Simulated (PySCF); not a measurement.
A species of formula C6H13NSi2 has this rotational fingerprint, computed with PBE0/pcSseg-1 in PySCF (dipole) on a GFN2-xTB geometry, gas phase:

```
Rotational constants : A = 1546, B = 595.8, C = 461.3 MHz
Dipole components    : |μa| = 0.99 D, |μb| = 2.33 D, |μc| = 0.57 D
Inertial defect      : -79.62 u·Å²
κ                    : -0.75
```

Problem. Which candidate fits, each taken in the one conformer that was computed?
A. `[CH2:1]=[CH:2][CH2:3][NH:4][Si@@H:5]1[CH:6]=[CH:7][CH2:8][SiH2:9]1` with C1–C2–C3–N4 0°, C2–C3–N4–Si5 85°, C3–N4–Si5–C6 174°
B. `[CH:1]#[C:2][Si@:3]1([CH3:4])[CH2:5][C@@H:6]([NH:7][SiH3:8])[CH2:9]1` with C5–C6–N7–Si8 -87°, C2–Si3–C5–C6 -101°, Si3–C5–C6–N7 -134°, C5–C6–C9–Si3 11°, C2–Si3–C9–C6 101°
C. `[CH3:1][C:2]#[C:3][Si@@:4]1([CH2:5][SiH3:6])[CH2:7][CH2:8][NH:9]1` with C3–Si4–C5–Si6 -169°, C3–Si4–C7–C8 108°, Si4–C7–C8–N9 8°, C7–C8–N9–Si4 -9°, C3–Si4–N9–C8 -102°
D. `[CH3:1][SiH2:2][CH2:3][SiH2:4]/[CH:5]=[CH:6]\[CH2:7][C:8]#[N:9]` with C1–Si2–C3–Si4 174°, Si2–C3–Si4–C5 180°, C3–Si4–C5–C6 -72°, C5–C6–C7–C8 95°
E. `[CH3:1][CH2:2][Si@@H:3]1[CH2:4][SiH2:5][C@H:6]1[CH2:7][C:8]#[N:9]` with C1–C2–Si3–C4 -73°, Si5–C6–C7–C8 173°

Solution. D. It is C[SiH2]C[SiH2]/C=C\CC#N, an asymmetric top, point group C1. The candidates at the same level (rigid rotor, commonest isotopes):

```json
{"SMILES": "C[SiH2]C[SiH2]/C=C\\CC#N", "A (MHz)": "1546", "B (MHz)": "595.8", "C (MHz)": "461.3", "μa (D)": "0.99", "μb (D)": "2.33", "μc (D)": "0.57", "Δ (u·Å²)": "-79.62", "point group": "C1", "rotor": "asymmetric top"}
{"SMILES": "C#C[Si@]1(C)C[C@@H](N[SiH3])C1", "A (MHz)": "2387", "B (MHz)": "530.2", "C (MHz)": "481.1", "μa (D)": "1.06", "μb (D)": "0.86", "μc (D)": "0.25", "Δ (u·Å²)": "-114.35", "point group": "C1", "rotor": "near-prolate asymmetric top"}
{"SMILES": "CC#C[Si@@]1(C[SiH3])CCN1", "A (MHz)": "1609", "B (MHz)": "641.4", "C (MHz)": "503.7", "μa (D)": "2.01", "μb (D)": "0.23", "μc (D)": "0.36", "Δ (u·Å²)": "-98.75", "point group": "C1", "rotor": "asymmetric top"}
{"SMILES": "C=CCN[Si@@H]1C=CC[SiH2]1", "A (MHz)": "2546", "B (MHz)": "626.5", "C (MHz)": "553.5", "μa (D)": "0.34", "μb (D)": "0.32", "μc (D)": "0.64", "Δ (u·Å²)": "-92.10", "point group": "C1", "rotor": "near-prolate asymmetric top"}
{"SMILES": "CC[Si@@H]1C[SiH2][C@H]1CC#N", "A (MHz)": "1170", "B (MHz)": "996.3", "C (MHz)": "579.8", "μa (D)": "1.75", "μb (D)": "3.27", "μc (D)": "0.14", "Δ (u·Å²)": "-67.66", "point group": "C1", "rotor": "asymmetric top"}
```

`C=CCN[Si@@H]1C=CC[SiH2]1` has A 65 % too high; `C#C[Si@]1(C)C[C@@H](N[SiH3])C1` has A 54 % too high; `CC[Si@@H]1C[SiH2][C@H]1CC#N` has B 67 % too high; `CC#C[Si@@]1(C[SiH3])CCN1` has C 9 % too high. No structure here is proved a minimum.

Time and hardware: 5 timed runs behind this (PBE0/pcSseg-1 NMR shielding; inputs of 22 atoms) needed 39 s to 2.6 min of wall time each (median 71 s), on one thread of various AMD EPYC, Arm Neoverse and Intel Xeon processors. The hosts were shared with other jobs.
